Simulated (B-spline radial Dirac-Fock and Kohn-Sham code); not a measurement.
These are calculated numbers from a radial finite-basis atomic code; the model is Dirac-Fock energy differences between relaxed states, corrected for Breit and QED terms. Correlation energy is missing from these numbers.

Question: Identify the element and charge state from the binding energies below (tabulated ground configuration; the least bound level is included).

```tsv
level	binding energy (eV)
2p3/2	27513.0
3s	11299.2
3p3/2	8447.8
4s	4182.3
4p1/2	3940.3
4d5/2	2771.2
5d	1433.8
```

Answer: Ds⁴⁰⁺: Z = 110 with 70 electrons, [Xe] 4f14 5d2.

Question: Identify the element and charge state from the binding energies below (tabulated ground configuration; the least bound level is included).

| level | binding energy (eV) |
| --- | --- |
| 1s | 42154.3 |
| 2p1/2 | 7836.4 |
| 2p3/2 | 7390.0 |
| 3s | 2884.8 |
| 3p1/2 | 2728.6 |
| 3p3/2 | 2627.8 |
| 3d | 2386.8 |

Answer: Ce³⁵⁺: Z = 58 with 23 electrons, [Ar] 3d5. The hydrogen-like estimate √(E/Ry) = 55.7 for the K level lies 2.3 below Z (screening lowers it, relativity raises it); the outermost level, at 2386.8 eV, fixes the charge.

Question: An atom or ion in its tabulated ground configuration has these computed binding energies (the last is its least bound level). Which is it?

```csv
level,binding energy (eV)
K,25193.1
L1,5784.7
"L2,3",5567.9
```

Answer: Ru³⁸⁺: Z = 44 with 6 electrons, [He] 2s2 2p2. The hydrogen-like estimate √(E/Ry) = 43.0 for the K level lies 1.0 below Z (screening lowers it, relativity raises it); the outermost level, at 5567.9 eV, fixes the charge.

Question: Identify the element and charge state from the binding energies below (tabulated ground configuration; the least bound level is included).

```
level  binding energy (eV)
   3s               7428.2
3p1/2               7023.3
3p3/2               5857.0
4d3/2               1797.0
4f7/2               1336.9
   5s               1170.5
   5p               1021.4
```

Answer: Bk³⁰⁺: Z = 97 with 67 electrons, [Kr] 4d10 4f14 5s2 5p5.

Question: Identify the element and charge state from the binding energies below (tabulated ground configuration; the least bound level is included).

| level | binding energy (eV) |
| --- | --- |
| K | 86450.3 |
| L1 | 18111.8 |
| L2 | 17491.9 |
| L3 | 15550.9 |
| M1 | 6573.9 |
| M3 | 5841.1 |
| M4,5 | 5382.7 |

Answer: Hg⁵⁴⁺: Z = 80 with 26 electrons, [Ar] 3d8. The hydrogen-like estimate √(E/Ry) = 79.7 for the K level lies 0.3 below Z (screening lowers it, relativity raises it); the outermost level, at 5382.7 eV, fixes the charge.
